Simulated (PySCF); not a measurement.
Calibrating a computed vertical ionisation energy

Level of theory: ωB97X-D3(BJ)/ma-def2-TZVP single points in PySCF, grid level 2; every species was optimised with PBE0-D3(BJ)/def2-SVP. ωB97X-D3(BJ) is ωB97X-V with D3(BJ) in place of VV10.

| molecule | computed / eV | measured / eV |
| --- | --- | --- |
| `CN(C)[SiH3]` (C2H9NSi) | 8.54 | 8.50 |
| `CS[SiH3]` (CH6SSi) | 9.29 | 9.10 |
| `C[Si](C)(C)C#P` (C4H9PSi) | 9.78 | 9.90 |
| `CO[SiH3]` (CH6OSi) | 10.71 | ? |
| 2,2,3,3,3-pentafluoro-1-propanol, `OCC(F)(F)C(F)(F)F` (C3H3F5O) | 11.60 | 11.68 |
| 2,2,2-trifluoroethanol, `OCC(F)(F)F` (C2H3F3O) | 11.75 | 11.70 |
| `C[Si](F)(F)F` (CH3F3Si) | 13.26 | 13.22 |

Task: Fit a straight line to the complete rows and predict the measured value of `CO[SiH3]` (CH6OSi).

Result: measured = -0.128 + 1.01·computed (6 points, rms 0.10 eV, correlation 0.998). At 10.71 this gives 10.69 eV; the measured value is 10.61 eV, so the fit is off by 0.08.

Measured values: NIST Chemistry WebBook, evaluated or the median of agreeing entries.

Time and hardware: 7 timed runs behind this (inputs of 8 to 15 atoms) took 3.9 to 27 min of wall time each (median 9.8 min), on one thread of various AMD EPYC, Arm Neoverse and Intel Xeon processors. The hosts were shared with other jobs.
